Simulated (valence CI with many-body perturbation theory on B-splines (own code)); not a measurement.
# E1 transitions of Th75+

Computed by relativistic CI+MBPT: five valence electrons over a frozen Dirac-Fock core [Ne], radial functions for each j: 11 s, 11 p, 10 d, 8 f, 5 g, 2 h, with the one-electron correlation potential Σ1 (screened to all orders), the two-electron term Σ2, the three-electron term Σ3, Breit, model QED; selected single and double excitations, second order for the rest, scaled by the run's own slope (own B-spline code, finite nucleus).

No measured spectrum was set against this ion. As an estimate, large intervals hold to a few tenths of a per cent, small ones and those within an open d or f shell to about a per cent. Among the levels kept, up to 3300 cm⁻¹ of a level comes from second order outside the variational space, and about a tenth of that is noise between levels of different J, which matters for small intervals.

Lines 201 to 250 of 591 in falling wavelength, among levels below 2787.2 eV, chosen from the strongest by gf and those to the six lowest levels. Wavelengths and rates use the calculated energies. Electric multipoles are in the length gauge, E1 and E2 with the static RPA response of the core. Weak lines are less certain than strong ones. Lines between different terms over intervals too small for the method are left out, as are lines whose strength nearly cancels. The highest levels of a list are the least certain.

Levels are named by their leading jj configuration (3d3/2^4 stands for four electrons in 3d with j = 3/2), which in mixed levels can hold well under half, so a name can repeat and another be missing. Letters in brackets count levels of one name in rising energy.

| λ vac (nm) | Upper | Lower | A (s⁻¹) | S (a.u.) with core polarisation | S without |
| --- | --- | --- | --- | --- | --- |
| 2.293 | (3s 3p1/2^2 3d5/2^2) J=9/2 | (3s 3p1/2^2 3p3/2 3d5/2) J=9/2 | 3.96e+11 | 2.36e-02 | 2.38e-02 |
| 2.291 | (3s 3p1/2 3p3/2^2 3d5/2) J=5/2 [c] | (3s 3p1/2 3p3/2^3) J=3/2 [a] | 8.13e+11 | 2.90e-02 | 2.93e-02 |
| 2.288 | (3s^2 3p1/2 3d5/2^2) J=7/2 | (3s^2 3p1/2 3p3/2 3d5/2) J=7/2 [a] | 4.75e+11 | 2.25e-02 | 2.27e-02 |
| 2.286 | (3s^2 3p3/2 3d3/2 3d5/2) J=9/2 [b] | (3s^2 3p3/2^2 3d3/2) J=7/2 | 1.66e+12 | 9.82e-02 | 9.92e-02 |
| 2.285 | (3s 3p1/2^2 3p3/2 3d5/2) J=7/2 [b] | (3s 3p1/2^2 3p3/2^2) J=5/2 | 4.10e+11 | 1.93e-02 | 1.95e-02 |
| 2.277 | (3s^2 3p3/2 3d3/2 3d5/2) J=3/2 [b] | (3s^2 3p3/2^2 3d3/2) J=5/2 | 1.74e+11 | 4.05e-03 | 4.09e-03 |
| 2.271 | (3s^2 3p3/2 3d3/2 3d5/2) J=5/2 [d] | (3s^2 3p3/2^2 3d3/2) J=3/2 [a] | 1.53e+11 | 5.30e-03 | 5.35e-03 |
| 2.269 | (3s 3p1/2^2 3d3/2 3d5/2) J=5/2 [b] | (3s 3p1/2^2 3p3/2 3d3/2) J=5/2 [a] | 2.24e+11 | 7.73e-03 | 7.81e-03 |
| 2.252 | (3s 3p1/2 3p3/2^2 3d5/2) J=3/2 [d] | (3s 3p1/2 3p3/2^3) J=5/2 | 2.00e+11 | 4.52e-03 | 4.57e-03 |
| 2.231 | (3s^2 3p1/2 3p3/2 3d5/2) J=1/2 | (3s^2 3p1/2 3p3/2^2) J=3/2 | 1.24e+11 | 1.36e-03 | 1.37e-03 |
| 1.976 | (3s^2 3p1/2 3p3/2^2) J=5/2 | (3s^2 3p1/2^2 3d3/2) J=3/2 | 2.73e+09 | 6.23e-05 | 6.30e-05 |
| 1.336 | (3s 3p1/2^2 3p3/2 3d3/2) J=5/2 [a] | (3s^2 3p1/2^2 3d5/2) J=5/2 | 4.82e+08 | 3.41e-06 | 3.43e-06 |
| 1.316 | (3s 3p1/2^2 3p3/2 3d3/2) J=7/2 | (3s^2 3p1/2^2 3d5/2) J=5/2 | 4.95e+10 | 4.45e-04 | 4.50e-04 |
| 1.287 | (3s 3p1/2^2 3p3/2 3d3/2) J=3/2 [b] | (3s^2 3p1/2^2 3d5/2) J=5/2 | 7.70e+09 | 3.24e-05 | 3.27e-05 |
| 1.275 | (3s 3p1/2^2 3p3/2 3d3/2) J=5/2 [b] | (3s^2 3p1/2^2 3d5/2) J=5/2 | 1.12e+10 | 6.87e-05 | 6.96e-05 |
| 1.233 | (3s^2 3p1/2 3d3/2^2) J=5/2 | (3s^2 3p1/2^2 3d5/2) J=5/2 | 2.66e+09 | 1.48e-05 | 1.50e-05 |
| 1.164 | (3s^2 3p1/2 3d3/2^2) J=3/2 | (3s^2 3p1/2^2 3d5/2) J=5/2 | 1.28e+10 | 3.97e-05 | 4.02e-05 |
| 1.134 | (3s 3p1/2 3p3/2^2 3d5/2) J=7/2 [a] | (3s^2 3p1/2 3p3/2 3d5/2) J=5/2 [b] | 9.73e+11 | 5.60e-03 | 5.66e-03 |
| 1.112 | (3s 3p1/2 3p3/2^2 3d5/2) J=7/2 [a] | (3s^2 3p1/2 3p3/2 3d5/2) J=5/2 [a] | 3.94e+11 | 2.14e-03 | 2.16e-03 |
| 1.110 | (3s 3p1/2 3p3/2^2 3d5/2) J=9/2 [b] | (3s^2 3p1/2 3p3/2 3d5/2) J=7/2 [b] | 1.23e+12 | 8.32e-03 | 8.41e-03 |
| 1.106 | (3s 3p1/2 3p3/2^2 3d3/2) J=5/2 [b] | (3s^2 3p1/2 3p3/2 3d3/2) J=3/2 [b] | 1.33e+12 | 5.33e-03 | 5.40e-03 |
| 1.101 | (3s 3p1/2 3p3/2^3) J=3/2 [a] | (3s^2 3p1/2 3p3/2^2) J=1/2 | 1.53e+11 | 4.04e-04 | 4.08e-04 |
| 1.096 | (3s 3p1/2 3p3/2^2 3d5/2) J=1/2 [b] | (3s^2 3p1/2 3p3/2 3d5/2) J=3/2 [b] | 1.95e+12 | 2.54e-03 | 2.57e-03 |
| 1.095 | (3s 3p1/2 3p3/2^2 3d5/2) J=9/2 [a] | (3s^2 3p1/2 3p3/2 3d5/2) J=7/2 [a] | 2.71e+12 | 1.76e-02 | 1.78e-02 |
| 1.095 | (3s 3p1/2 3p3/2^2 3d3/2) J=1/2 [a] | (3s^2 3p1/2 3p3/2 3d3/2) J=1/2 [a] | 2.99e+12 | 3.88e-03 | 3.92e-03 |
| 1.093 | (3s 3p1/2 3p3/2^2 3d3/2) J=5/2 [a] | (3s^2 3p1/2 3p3/2 3d3/2) J=3/2 [a] | 1.28e+12 | 4.94e-03 | 5.00e-03 |
| 1.090 | (3s 3p1/2 3p3/2^2 3d5/2) J=7/2 [a] | (3s^2 3p1/2 3p3/2 3d5/2) J=7/2 [a] | 1.99e+12 | 1.02e-02 | 1.03e-02 |
| 1.089 | (3s 3p1/2 3p3/2 3d3/2^2) J=3/2 [a] | (3s 3p1/2^2 3p3/2 3d3/2) J=3/2 [b] | 8.37e+11 | 2.14e-03 | 2.16e-03 |
| 1.089 | (3s 3p1/2 3p3/2^2 3d3/2) J=3/2 [c] | (3s^2 3p1/2 3p3/2 3d3/2) J=1/2 [b] | 1.42e+12 | 3.63e-03 | 3.67e-03 |
| 1.089 | (3p1/2^2 3p3/2^2 3d3/2) J=7/2 | (3s^2 3p1/2 3d3/2^2) J=5/2 | 1.03e+12 | 5.27e-03 | 5.33e-03 |
| 1.088 | (3s 3p1/2 3p3/2^2 3d3/2) J=7/2 [b] | (3s^2 3p1/2 3p3/2 3d3/2) J=5/2 [b] | 1.07e+12 | 5.46e-03 | 5.52e-03 |
| 1.088 | (3s 3p1/2 3p3/2^2 3d3/2) J=5/2 [c] | (3s^2 3p1/2 3p3/2 3d3/2) J=3/2 [b] | 6.44e+11 | 2.45e-03 | 2.48e-03 |
| 1.087 | (3s 3p1/2 3p3/2^2 3d3/2) J=5/2 [a] | (3s^2 3p1/2 3p3/2 3d3/2) J=5/2 [a] | 8.72e+11 | 3.31e-03 | 3.35e-03 |
| 1.084 | (3s 3p1/2 3p3/2^2 3d3/2) J=3/2 [a] | (3s 3p1/2^2 3p3/2^2) J=3/2 | 1.54e+12 | 3.87e-03 | 3.92e-03 |
| 1.082 | (3s 3p1/2 3p3/2^3) J=3/2 [a] | (3s^2 3p1/2 3p3/2^2) J=5/2 | 1.77e+11 | 4.42e-04 | 4.48e-04 |
| 1.081 | (3s 3p1/2^2 3p3/2 3d3/2) J=5/2 [a] | (3s^2 3p1/2^2 3d3/2) J=3/2 | 3.20e+10 | 1.20e-04 | 1.21e-04 |
| 1.081 | (3s 3p1/2 3p3/2^2 3d5/2) J=11/2 | (3s^2 3p1/2 3p3/2 3d5/2) J=9/2 | 2.22e+12 | 1.66e-02 | 1.68e-02 |
| 1.080 | (3s 3p1/2 3p3/2^2 3d5/2) J=1/2 [a] | (3s^2 3p1/2 3p3/2 3d5/2) J=3/2 [a] | 2.91e+12 | 3.61e-03 | 3.65e-03 |
| 1.079 | (3s 3p1/2 3p3/2^2 3d5/2) J=9/2 [b] | (3s^2 3p1/2 3p3/2 3d5/2) J=9/2 | 1.55e+12 | 9.59e-03 | 9.70e-03 |
| 1.079 | (3s 3p1/2 3p3/2^2 3d5/2) J=7/2 [b] | (3s^2 3p1/2 3p3/2 3d5/2) J=5/2 [b] | 9.16e+11 | 4.54e-03 | 4.60e-03 |
| 1.079 | (3s 3p1/2^2 3p3/2 3d3/2) J=3/2 [a] | (3s^2 3p1/2^2 3d3/2) J=3/2 | 3.04e+11 | 7.53e-04 | 7.62e-04 |
| 1.077 | (3s 3p1/2^2 3p3/2 3d5/2) J=5/2 [a] | (3s^2 3p1/2^2 3d5/2) J=5/2 | 1.13e+12 | 4.17e-03 | 4.21e-03 |
| 1.077 | (3s 3p1/2^2 3p3/2^2) J=5/2 | (3s^2 3p1/2^2 3p3/2) J=3/2 | 1.76e+12 | 6.50e-03 | 6.58e-03 |
| 1.075 | (3s 3p1/2^2 3p3/2 3d3/2) J=1/2 [a] | (3s^2 3p1/2^2 3d3/2) J=3/2 | 3.55e+10 | 4.35e-05 | 4.41e-05 |
| 1.073 | (3s 3p1/2 3p3/2 3d3/2^2) J=5/2 [a] | (3s 3p1/2^2 3p3/2 3d3/2) J=3/2 [b] | 7.61e+11 | 2.78e-03 | 2.82e-03 |
| 1.072 | (3s 3p1/2 3p3/2^2 3d3/2) J=7/2 [a] | (3s^2 3p1/2 3p3/2 3d3/2) J=5/2 [a] | 3.64e+12 | 1.77e-02 | 1.80e-02 |
| 1.071 | (3s 3p1/2 3p3/2^2 3d5/2) J=9/2 [c] | (3s^2 3p1/2 3p3/2 3d5/2) J=7/2 [b] | 2.71e+12 | 1.65e-02 | 1.66e-02 |
| 1.071 | (3s 3p1/2 3p3/2^2 3d3/2) J=5/2 [a] | (3s 3p1/2^2 3p3/2^2) J=3/2 | 9.09e+11 | 3.31e-03 | 3.35e-03 |
| 1.070 | (3s 3p1/2 3p3/2^2 3d3/2) J=9/2 | (3s^2 3p1/2 3p3/2 3d3/2) J=7/2 | 3.96e+12 | 2.39e-02 | 2.42e-02 |
| 1.069 | (3s 3p1/2 3p3/2^2 3d5/2) J=3/2 [b] | (3s^2 3p1/2 3p3/2 3d5/2) J=5/2 [b] | 1.62e+12 | 3.92e-03 | 3.97e-03 |

The calculation behind this took 2.8 min (wall time) on one thread of Arm Neoverse V1. The host was shared with other jobs, which can slow a run.
